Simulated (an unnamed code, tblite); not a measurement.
Cost and result up the ladder for AlH2(OEt) (C₂H₇AlO) (11 atoms). The state is a singlet with charge 0. Geometry: PBE-D4/def2-SVP.

```csv
atom,x (Å),y (Å),z (Å)
Al1,1.7433,-1.0131,1.1767
H2,1.4449,-2.4356,1.8375
H3,3.2158,-0.4318,0.9698
O4,0.4329,-0.0674,0.6848
C5,-0.6441,0.6773,0.2136
C6,-0.9944,0.3180,-1.2278
H7,-1.5356,0.5084,0.8643
H8,-0.4090,1.7670,0.2769
H9,-1.8539,0.9214,-1.5852
H10,-0.1336,0.5100,-1.9004
H11,-1.2663,-0.7542,-1.3102
```

The unnamed code on 2 threads of AMD EPYC 7R13 on a shared host; xTB runs through tblite. Times are rough, summed over both states, and most runs start from the orbitals of an earlier one. PBE0-D4/def2-TZVP serves as the yardstick here, not as an exact answer. The other state is a triplet.

The xTB rows come from tblite.

xTB has no spin-polarisation term.

```
              level  functions  wall time
           GFN2-xTB         28          -
           GFN1-xTB         35          -
   PBE-D4/def2-TZVP        172      4.9 s
  PBE0-D4/def2-TZVP        172      6.6 s
r2SCAN-D4/def2-TZVP        172      8.8 s
```

(1) Estimate what each level gives for the vertical triplet (eV).

Answers

(1) 
| level | vertical triplet (eV) | difference from PBE0-D4/def2-TZVP (eV) |
| --- | --- | --- |
| GFN2-xTB | 4.85 | 0.01 |
| GFN1-xTB | 5.73 | 0.88 |
| PBE-D4/def2-TZVP | 4.41 | -0.44 |
| PBE0-D4/def2-TZVP | 4.85 | 0.00 |
| r2SCAN-D4/def2-TZVP | 4.55 | -0.29 |

Wall times with 11 atoms in the input: PBE-D4/def2-TZVP single point in the unnamed code (2 runs), 1.5 to 3.4 s each on 2 threads; PBE0-D4/def2-TZVP single point in the unnamed code (2 runs), 2 to 4.6 s each on 2 threads; r2SCAN-D4/def2-TZVP single point in the unnamed code (2 runs), 2.8 to 6 s each on 2 threads. They ran on AMD EPYC 7R13. Each time covers all that its run computed. The machines were shared, and the unnamed code was a development build.
